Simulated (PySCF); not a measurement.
Compound: C4H9FOSi.
Numbering: `[F:1][CH2:2][C@H:3]1[CH2:4][CH2:5][SiH2:6][O:7]1` (hydrogens: H8, H9 on C2; H10 on C3; H11, H12 on C4; H13, H14 on C5; H15, H16 on Si6)

The same species was optimised twice, with GFN2-xTB and with PBE0-D3(BJ)/def2-SVP (PySCF), and the same property calculations (PySCF, gas phase) were run on both structures.

```csv
coordinate,GFN2-xTB,PBE0-D3(BJ)/def2-SVP,change
Si6–O7 (Å),1.639,1.687,+0.048
C5–Si6 (Å),1.907,1.888,-0.019
C2–C3 (Å),1.527,1.514,-0.013
C3–O7 (Å),1.408,1.417,+0.009
C4–C5 (Å),1.528,1.536,+0.008
C3–C4 (Å),1.533,1.531,-0.002
F1–C2 (Å),1.371,1.372,+0.001
C3–O7–Si6 (°),114.9,112.4,-2.5
C5–Si6–O7 (°),94.5,95.5,+1.0
C4–C5–Si6 (°),101.4,100.6,-0.8
C2–C3–C4 (°),113.0,113.8,+0.8
C3–C4–C5 (°),107.1,107.8,+0.7
F1–C2–C3 (°),110.3,109.8,-0.5
C2–C3–O7 (°),107.9,107.4,-0.5
C4–C3–O7 (°),109.2,108.8,-0.4
F1–C2–C3–C4 (°),66,60,-6
```

Rotational constants: A = 4965, B = 1331, C = 1113 MHz (GFN2-xTB) against A = 4953, B = 1335, C = 1114 MHz (PBE0-D3(BJ)/def2-SVP). Point groups within 0.08 Å: C1 and C1.

On the GFN2-xTB structure: lowest singlet, TDDFT (eV) 7.30 [wB97X-D/def2-SVPD]; lowest triplet, Tamm–Dancoff (eV) 7.05 [wB97X-D/def2-SVPD]; isotropic polarisability (au) 73.5 [wB97X-D/def2-SVPD]; HOMO (eV) -9.98 [wB97X-D/def2-SVPD]; LUMO (eV) 1.99 [wB97X-D/def2-SVPD]; dipole (D) 1.76 [wB97X-D/def2-SVPD]; HOMO (eV) -8.03 [PBE0/pcSseg-1]; LUMO (eV) 0.48 [PBE0/pcSseg-1]; dipole (D) 1.75 [PBE0/pcSseg-1]; GIAO shielding of F1 (ppm) 429.8 [PBE0/pcSseg-1]; GIAO shielding of C2 (ppm) 95.4 [PBE0/pcSseg-1]; GIAO shielding of C3 (ppm) 105.5 [PBE0/pcSseg-1]; GIAO shielding of C4 (ppm) 152.5 [PBE0/pcSseg-1]; GIAO shielding of C5 (ppm) 174.6 [PBE0/pcSseg-1]; GIAO shielding of Si6 (ppm) 348.8 [PBE0/pcSseg-1]; GIAO shielding of O7 (ppm) 296.7 [PBE0/pcSseg-1].

Q: What do these properties become on the PBE0-D3(BJ)/def2-SVP structure?

A: 
| property | level | on GFN2-xTB | on PBE0-D3(BJ)/def2-SVP | change |
| --- | --- | --- | --- | --- |
| lowest singlet, TDDFT (eV) | wB97X-D/def2-SVPD | 7.30 | 7.23 | -0.07 |
| lowest triplet, Tamm–Dancoff (eV) | wB97X-D/def2-SVPD | 7.05 | 6.95 | -0.10 |
| isotropic polarisability (au) | wB97X-D/def2-SVPD | 73.5 | 75.0 | +1.5 |
| HOMO (eV) | wB97X-D/def2-SVPD | -9.98 | -9.97 | +0.01 |
| LUMO (eV) | wB97X-D/def2-SVPD | 1.99 | 1.97 | -0.02 |
| dipole (D) | wB97X-D/def2-SVPD | 1.76 | 1.65 | -0.11 |
| energy, GFN2-xTB geometry as zero (kcal/mol) | wB97X-D/def2-SVPD | 0.0 | -2.4 | -2.4 |
| HOMO (eV) | PBE0/pcSseg-1 | -8.03 | -8.02 | +0.01 |
| LUMO (eV) | PBE0/pcSseg-1 | 0.48 | 0.48 | 0.00 |
| dipole (D) | PBE0/pcSseg-1 | 1.75 | 1.64 | -0.11 |
| energy, GFN2-xTB geometry as zero (kcal/mol) | PBE0/pcSseg-1 | 0.0 | -2.2 | -2.2 |
| GIAO shielding of F1 (ppm) | PBE0/pcSseg-1 | 429.8 | 429.5 | -0.3 |
| GIAO shielding of C2 (ppm) | PBE0/pcSseg-1 | 95.4 | 95.8 | +0.4 |
| GIAO shielding of C3 (ppm) | PBE0/pcSseg-1 | 105.5 | 106.3 | +0.8 |
| GIAO shielding of C4 (ppm) | PBE0/pcSseg-1 | 152.5 | 150.8 | -1.7 |
| GIAO shielding of C5 (ppm) | PBE0/pcSseg-1 | 174.6 | 174.5 | -0.1 |
| GIAO shielding of Si6 (ppm) | PBE0/pcSseg-1 | 348.8 | 343.7 | -5.1 |
| GIAO shielding of O7 (ppm) | PBE0/pcSseg-1 | 296.7 | 288.8 | -7.9 |

The heavy atoms differ by 0.047 Å rms after alignment. Among bonds between heavy atoms Si6–O7 changes most (+0.048 Å). Changes are differences of the printed values. Neither structure is proved a minimum here.

The pairwise dispersion term of wB97X-D wasn't added to the energies; at a given geometry it leaves orbitals and properties as they are.

Wall times with 16 atoms in the input: PBE0/pcSseg-1 NMR shielding (2 runs), 36 to 71 s each; PBE0-D3(BJ)/def2-SVP geometry optimisation, 3.4 min; TDDFT wB97X-D/def2-SVPD (2 runs), 90 s to 12 min each. They ran on one thread of various Arm Neoverse and Intel Xeon processors. The times give a sense of scale, and aren't a controlled comparison. The hosts were shared with other jobs, which can slow a run.
